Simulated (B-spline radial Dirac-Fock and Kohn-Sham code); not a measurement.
# Magnetic form factor of the 6d shell of Db

System: the Db atom, [Rn] 5f14 6d3 7s2 (predicted ground configuration).

Input of the calculation (task.json; shells as n, l, electrons):

```json
{"items": [{
  "Z": 105,
  "q": 0,
  "cfg": [[1, 0, 2], [2, 0, 2], [2, 1, 6], [3, 0, 2], [3, 1, 6], [3, 2, 10], [4, 0, 2], [4, 1, 6], [4, 2, 10], [4, 3, 14], [5, 0, 2], [5, 1, 6], [5, 2, 10], [5, 3, 14], [6, 0, 2], [6, 1, 6], [6, 2, 3], [7, 0, 2]],
  "A": 268,
  "rrms": 5.9599,
  "do": ["scatter"],
  "s": [0.0, 0.05, 0.1, 0.15, 0.2, 0.25, 0.3, 0.35, 0.4, 0.45, 0.5, 0.6, 0.7, 0.8, 0.9, 1.0, 1.1, 1.2, 1.4, 1.6, 1.8, 2.0, 2.5, 3.0, 3.5, 4.0, 5.0, 6.0],
  "pz": [0, 0.1, 0.2, 0.3, 0.4, 0.5, 0.6, 0.8, 1.0, 1.2, 1.4, 1.6, 1.8, 2.0, 2.5, 3.0, 4.0, 5.0, 7.0, 10.0, 15.0, 20.0, 30.0, 40.0, 60.0, 100.0],
  "hv_scatter": [1000, 2000, 5000, 8047.8, 10000, 17479.3, 20000, 30000, 50000, 100000, 200000, 500000, 1000000]
}]}
```

Run with: `python xray_run.py task.json out`

Model: configuration-average Dirac-Fock orbitals. Program: a radial finite-basis atomic code. ⟨j_K⟩ is the integral of the 6d radial density with the spherical Bessel function j_K(4πsr), s = sin θ/λ.

```
s (Å⁻¹)     ⟨j0⟩     ⟨j2⟩     ⟨j4⟩
      0   1.0000   0.0000   0.0000
   0.05   0.8725   0.0492   0.0013
    0.1   0.5903   0.1427   0.0142
   0.15   0.3166   0.2031   0.0424
    0.2   0.1276   0.2104   0.0735
   0.25   0.0232   0.1818   0.0957
    0.3  -0.0218   0.1386   0.1053
   0.35  -0.0325   0.0951   0.1037
    0.4  -0.0266   0.0586   0.0942
   0.45  -0.0149   0.0312   0.0804
    0.5  -0.0031   0.0127   0.0650
    0.6   0.0121  -0.0040   0.0365
    0.7   0.0156  -0.0051   0.0160
    0.8   0.0123  -0.0006   0.0043
    0.9   0.0070   0.0041  -0.0007
      1   0.0024   0.0069  -0.0016
    1.1  -0.0005   0.0077  -0.0004
    1.2  -0.0017   0.0069   0.0014
    1.4  -0.0009   0.0036   0.0041
    1.6   0.0011   0.0008   0.0045
```

Radial moments of the shell: ⟨r²⟩ = 7.512, ⟨r⁴⟩ = 115.2, ⟨r⁶⟩ = 3308 in powers of bohr.
